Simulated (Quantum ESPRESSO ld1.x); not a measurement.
These are the eigenvalues of the occupied orbitals of an atom or ion with whole-number occupations (eV). All-electron calculation, Dirac Kohn-Sham, PW86 exchange with PBE correlation, spin-unpolarised, spherical densities, point nucleus. Program: ld1.x of Quantum ESPRESSO 7.5.

| orbital | eigenvalue |
|---|---|
| 1s1/2 | -101251 |
| 2s1/2 | -18523.5 |
| 2p1/2 | -17822.1 |
| 2p3/2 | -14911.8 |
| 3s1/2 | -4589.43 |
| 3p1/2 | -4272.53 |
| 3p3/2 | -3612.06 |
| 3d3/2 | -3103.02 |
| 3d5/2 | -2965.55 |
| 4s1/2 | -1131.67 |
| 4p1/2 | -991.556 |
| 4p3/2 | -824.708 |
| 4d3/2 | -599.510 |
| 4d5/2 | -568.483 |
| 4f5/2 | -274.511 |
| 4f7/2 | -266.899 |
| 5s1/2 | -247.900 |
| 5p1/2 | -196.663 |
| 5p3/2 | -161.124 |
| 5d3/2 | -87.3058 |
| 5d5/2 | -82.3418 |
| 6s1/2 | -53.8375 |
| 6p1/2 | -40.3259 |
| 6p3/2 | -34.9624 |

Which element is it, and in what charge state? The configuration may be excited. Open shells, if any, fill j = l - 1/2 first.

Answer. Z = 87, francium, charge +3: Fr3+ in [Hg] 6p4. The list shows which subshells hold electrons but not how many an open one holds; the 1s level, -3720.9 hartree, gives Z - s = 86.3 by -(Z - s)^2/2, which with screening and relativity narrows Z to a few neighbours, and the depths of the outer levels then fix element, charge and occupations together.

Timing: the run behind this took 1.4 s on one thread (processor not recorded).
